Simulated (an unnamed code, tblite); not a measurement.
Cost and result up the ladder for InEt2(OiPr) (C₇H₁₇InO) (26 atoms). The state is a singlet with charge 0. Geometry: PBE0-D4/def2-SVP.

```xyz
26

In    0.369   -0.379    1.188
C     1.960    0.546    2.324
C     2.893    1.374    1.450
H     2.501   -0.229    2.891
H     1.454    1.177    3.075
H     3.627    1.932    2.057
H     3.465    0.744    0.750
H     2.339    2.101    0.837
C    -1.022   -2.047    1.199
C    -0.665   -3.139    0.195
H    -2.013   -1.618    0.974
H    -1.073   -2.450    2.223
H    -1.408   -3.955    0.203
H    -0.623   -2.756   -0.837
H     0.314   -3.600    0.409
O     0.174    0.762   -0.480
C    -0.850    0.649   -1.422
C    -0.346    1.182   -2.755
C    -2.096    1.394   -0.956
H    -1.141   -0.416   -1.577
H    -0.064    2.242   -2.649
H    -1.108    1.097   -3.546
H     0.550    0.626   -3.070
H    -2.470    0.971   -0.008
H    -1.854    2.454   -0.780
H    -2.912    1.339   -1.695
```

The unnamed code on 4 threads of Arm Neoverse V1 on a shared host; xTB runs through tblite on one thread. Times are rough, summed over both states, and most runs start from the orbitals of an earlier one. No level here is sound enough to serve as a yardstick. The other state is a doublet.

In the def2 sets In takes a core potential; there is no spin–orbit coupling. The xTB rows come from tblite. LC-ωPBE has ω = 0.4 bohr⁻¹. HOMO above LUMO, or a gap near zero within one spin, warns that the state may not be the lowest or that an electron is smeared out.

Raw xTB energies of ions are shifted by several eV.

```json
{"level": "GFN2-xTB", "functions": "58", "wall time": "–", "vertical IE (eV)": "12.22", "remarks": "–"}
{"level": "GFN1-xTB", "functions": "75", "wall time": "–", "vertical IE (eV)": "12.83", "remarks": "–"}
{"level": "PBE-D4/def2-TZVP", "functions": "400", "wall time": "51 s", "vertical IE (eV)": "7.97", "remarks": "gap within one spin near zero (+1 doublet)"}
{"level": "LC-ωPBE/def2-TZVP (with forces)", "functions": "400", "wall time": "89 s", "vertical IE (eV)": "8.79", "remarks": "–"}
```
